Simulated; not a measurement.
Gas-phase electronic energies from the program, PBE0-D4/def2-TZVP geometries. CBS: MP2 limit from def2 TZ/QZ plus the TZ coupled-cluster correction, frozen cores. This one scheme is used for every species. Functionals use def2-TZVPP. Close contacts that the SMILES don't draw, and that count in the energies: Cl···B 2.09 Å in `BC(C)(C)Cl`.

`BC(C)(C)Cl` + HCl → `CC(C)(Cl)Cl` + BH₃  (substitution at a C–B bond)

`BC(C)(C)Cl`:

```xyz
13

B     0.762   -1.131   -0.894
C     0.107   -0.013   -0.023
C    -0.587    1.148   -0.670
C    -0.334   -0.302    1.382
Cl    1.985    0.322   -0.017
H     1.029   -2.179   -0.385
H     0.820   -0.983   -2.078
H    -1.636    0.867   -0.814
H    -0.566    2.045   -0.044
H    -0.163    1.377   -1.647
H    -0.313    0.589    2.015
H     0.267   -1.087    1.839
H    -1.370   -0.654    1.336
```

HCl:

Z-matrix (Å, degrees):
```
Cl
H 1 1.279
```

`CC(C)(Cl)Cl`:

Z-matrix (Å, degrees):
```
C
C 1 1.510
H 1 1.089 2 110.7
H 1 1.092 2 109.5 3 -120.2
H 1 1.092 2 109.5 3 120.2
C 2 1.510 1 113.5 3 -180.0
Cl 2 1.794 1 108.8 3 -58.8
Cl 2 1.794 1 108.8 3 58.8
H 6 1.089 2 110.7 1 180.0
H 6 1.092 2 109.5 1 -59.8
H 6 1.092 2 109.5 1 59.8
```

BH₃:

```xyz
4

B     0.000    0.000    0.000
H    -0.592    1.007   -0.245
H     0.784   -0.438   -0.786
H    -0.193   -0.569    1.031
```

(1) Is it downhill or uphill in electronic energy at CCSD(T)/CBS, and by how much? (An estimate is asked.)

(2) What do these levels give: PBE-D4, CCSD/def2-TZVPP, CCSD(T)/def2-TZVPP, HF/def2-QZVPP, HF/CBS(def2), CCSD/CBS(def2)? (Best estimate.)

Largest T1 diagnostic among the species: 0.011.

Answers

(1) The calculation gave: Uphill: ΔE = +81.7 kJ/mol.

(2) The calculation gave: PBE-D4 98.9, CCSD/def2-TZVPP 81.7, CCSD(T)/def2-TZVPP 84.9, HF/def2-QZVPP 59.5, HF/CBS(def2) 59.5, CCSD/CBS(def2) 78.6 kJ/mol.

In def2-TZVPP, CCSD(T) changes the Hartree–Fock value by +25.5 kJ/mol (the triples alone add +3.2 kJ/mol) and MP2 changes it by +23.5 kJ/mol. From PBE to PBE0 (25 % exact exchange), in def2-TZVPP and without D4, ΔE moves by −4.5 kJ/mol.

Wall-clock times of runs on species here (2 to 13 atoms): PBE-D4/def2-TZVPP single point (4 runs), 0.25 to 3 s each on 2 to 4 threads; PBE0-D4/def2-TZVPP single point (4 runs), 0.2 to 3.6 s each on 2 to 4 threads; CCSD(T)/def2-QZVPP single point (2 runs), 0.95 to 4.6 s each on 2 threads; PBE0-D4/def2-TZVP relaxation (4 runs), 0.65 to 31 s each on 2 to 4 threads; MP2/def2-QZVPP single point (2 runs), 26 to 31 s each on 4 threads; CCSD(T)/def2-TZVPP single point (4 runs), 0.25 s to 3.4 min each on 2 to 4 threads. The processor was Arm Neoverse V1 (where recorded). Some hosts were shared with other jobs. The program was a development build.
